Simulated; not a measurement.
Correlation energies from several functionals, in hartree. Species: Hg [Hg]; He+ 1s1; Ac3+ [Rn]; B+ [He] 2s2. All-electron calculation, non-relativistic Kohn-Sham, r2SCAN, spin-polarised, spherical densities, point nucleus; meta-GGA in the generalised Kohn-Sham scheme. Program: a radial shooting solver on a logarithmic mesh with Libxc functionals. Every spin shell is full or empty, so the densities are truly spherical. Functionals are evaluated on that one density, not self-consistently.

functional       Hg         He+     Ac3+         B+
PW92        -8.3229   -0.029449  -9.1862   -0.25212
VWN5        -8.3567   -0.029391  -9.2224   -0.25308
PZ          -8.3297   -0.029571  -9.1974   -0.25192
Chachiyo    -8.2312   -0.029221  -9.0906   -0.24648
PBE         -4.9051  -0.0061511  -5.4278  -0.092268
LYP         -4.3445           0  -4.7385   -0.10662
P86         -5.5126   0.0023005  -6.0993   -0.10147
PW91        -5.2599  -0.0072880  -5.8230   -0.10310
AM05        -7.8417   -0.025733  -8.6722   -0.22111
TPSS        -4.9037           0  -5.4254  -0.093821
SCAN        -4.9423           0  -5.4438  -0.090743
r2SCAN      -4.9575           0  -5.4648  -0.090974
B95         -6.0738           0  -6.7827   -0.10636
Tao-Mo      -4.7954           0  -5.3109  -0.070698

Time and hardware: 4 timed runs behind this needed 0.09 to 0.43 s of wall time each, on one thread (processor not recorded).
